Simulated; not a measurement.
Consider the ligand exchange at a B–O bond: `CCOB(Cl)Cl` + `N=C=O` → `O=C=NB(Cl)Cl` + `CCO`.

Computed with an electronic-structure code on PBE0-D4/def2-TZVP structures; ΔE is electronic, products minus reactants. CBS: MP2 limit from def2 TZ/QZ plus the TZ coupled-cluster correction, frozen cores. This one scheme is used for every species. Functionals use def2-TZVPP. Each species was taken in one conformer, which may not be the lowest.

`CCOB(Cl)Cl`:

```xyz
11

C     1.219    0.720    0.370
C     0.232   -0.361    0.729
O    -1.076   -0.023    0.266
B    -1.579   -0.362   -0.917
Cl   -0.694   -1.333   -2.095
Cl   -3.197    0.180   -1.320
H     2.200    0.479    0.788
H     0.900    1.683    0.772
H     1.323    0.809   -0.713
H     0.141   -0.469    1.811
H     0.531   -1.325    0.309
```

`N=C=O`:

```xyz
4

N    -0.330    0.159    0.672
C     0.246    0.171   -0.390
O     0.816    0.322   -1.389
H    -0.732   -0.652    1.107
```

`O=C=NB(Cl)Cl`:

```xyz
6

O     2.391    1.183    0.209
C     1.344    0.697    0.289
N     0.259    0.210    0.463
B    -0.860   -0.429   -0.094
Cl   -0.941   -0.784   -1.805
Cl   -2.193   -0.877    0.937
```

`CCO`:

```xyz
9

C    -0.609   -0.679    0.039
C     0.180    0.556   -0.337
O     0.977    1.042    0.724
H    -1.249   -0.998   -0.787
H    -1.238   -0.483    0.910
H     0.057   -1.514    0.281
H    -0.497    1.374   -0.592
H     0.795    0.356   -1.226
H     1.583    0.346    0.988
```

| level | ΔE (kJ/mol) |
| --- | --- |
| revPBE-D4 | 37.6 |
| PBE0-D4 | 39.1 |
| r2SCANh-D4 | 42.5 |
| r2SCANh | 41.6 |
| CCSD/def2-SVP | 45.6 |
| HF/def2-TZVPP | 38.7 |
| CCSD(T)/def2-TZVPP | 44.7 |
| HF/def2-QZVPP | 39.3 |

Problem. What does CCSD(T)/CBS give? (An estimate is asked.)

Solution. The calculation gave: +45.2 kJ/mol. The listed levels differ from it by -7.6, -6.1, -2.7, -3.6, 0.4, -6.5, -0.5, -5.9 kJ/mol.

Largest T1 diagnostic among the species: 0.018.

In def2-TZVPP, CCSD(T) changes the Hartree–Fock value by +6.0 kJ/mol (the triples alone add +0.9 kJ/mol) and MP2 changes it by +3.4 kJ/mol. Leaving LDA and LC-ωPBE aside and taking each functional with its dispersion term where it has one, the values, not all of them listed here, spread over 7.4 kJ/mol, from revPBE-D4 to ωB97M-V. LDA lies +7.7 kJ/mol from PBE without D4. The D4 term adds +3.9 kJ/mol with B3LYP and +2.3 kJ/mol with PBE0; it sums over pairs of atoms, weighted by their polarisabilities, and B3LYP, whose exchange is more repulsive, gets the larger term.

B3LYP here is the variant with VWN-RPA as its local correlation; programs differ in this.

CCSD(T)/CBS has its own doubt, a few kJ/mol and more with outer-core shells, so smaller differences from it don't rank the levels.

Wall times of runs on species here (4 to 11 atoms): revPBE-D4/def2-TZVPP single point (4 runs), 1 to 11 s each on 2 to 4 threads; PBE0-D4/def2-TZVPP single point (4 runs), 1.1 to 39 s each on 2 to 4 threads; B97M-V/def2-TZVPP single point (4 runs), 3.7 to 86 s each on 2 to 4 threads; LC-wPBE/def2-TZVPP single point (2 runs), 1.6 to 23 s each on 2 to 4 threads; PBE0-D4/def2-TZVP relaxation (4 runs), 13 to 92 s each on 2 to 4 threads, plus one NVIDIA H100 GPU for one of the runs; PBE0-D4/def2-TZVP vibrational analysis (3 runs), 16 to 69 s each on 2 to 4 threads. The processor was Arm Neoverse V2 (where recorded). Some hosts and some GPUs were shared, and the program was a development build.
